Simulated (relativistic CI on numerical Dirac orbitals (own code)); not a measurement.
**Crystal-field levels of Hs⁴⁺, 6d4**

Calculated by Dirac-Coulomb-Breit CI, orbitals from a KLI potential per configuration, model QED (radiative potential, 1s self-energy scaled to tabulated hydrogen-like ionisation energies), valence Slater integrals scaled by 0.7, one configuration in a parametric crystal field (own radial code).

Field parameters in Wybourne normalisation: Oh B⁴₀ = 21Dq, B⁴₄ = √(5/14) B⁴₀. The field is a parameter set, without covalency.

S is read from ⟨S²⟩ = S(S + 1).

Levels (cm⁻¹, degeneracy): 0 (1), 10963 (3), 15095 (3), 15184 (2), 22021 (2), 22143 (3), 23049 (1), 23166 (3), 23805 (1), 27205 (3), 27834 (3), 29409 (2).

**Question.** Which field gives this pattern?
A. Oh, 10Dq = 32300 cm⁻¹
B. Oh, 10Dq = 24700 cm⁻¹
C. Oh, 10Dq = 9500 cm⁻¹
D. Oh, 10Dq = 17100 cm⁻¹

**Answer.** D. Oh, 10Dq = 17100 cm⁻¹, ground level with S = 1.19.
